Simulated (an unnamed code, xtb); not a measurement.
One start, two levels: [ZnI2]+ (intended: bonds Zn1–I2, Zn1–I3), all coordinates scaled by 1.25.

```xyz
3

Zn     0.0000     0.0000     0.0000
I     -2.8289    -1.0392    -0.5032
I      2.8289     1.0392     0.5032
```
Charge +1, spin multiplicity 2.

With GFN2-xTB in xtb the first stationary point (minimum) lies 20.7 kcal/mol below the start; the intended bonds are there; point group D∞h.

What does PBE0/def2-TZVP with def2 ECPs, unrestricted in the unnamed code give from the same start?

The same connectivity: the first stationary point (minimum) lies 41.7 kcal/mol below the start; the intended bonds are there; point group D∞h.
Bonds (Å): Zn1–I2 2.442, Zn1–I3 2.442; angles (°): I2–Zn1–I3 180.0. Spin–orbit coupling is left out, which matters for heavy atoms. The multiplicity was held at 2; other spin states were not compared, and one may lie lower.
GFN2-xTB: This xTB method has no spin polarisation; the multiplicity only sets the occupations.
PBE0: <S²> = 0.76. Bonds are judged by distance (1.2 times the sum of covalent radii, 1.32 for bridging hydrogen, 1.5 where pieces are held stiffly; atoms across a flat four-ring of two O, N, S or halogen bridges, and doubly bridged s-block atoms, are not joined).
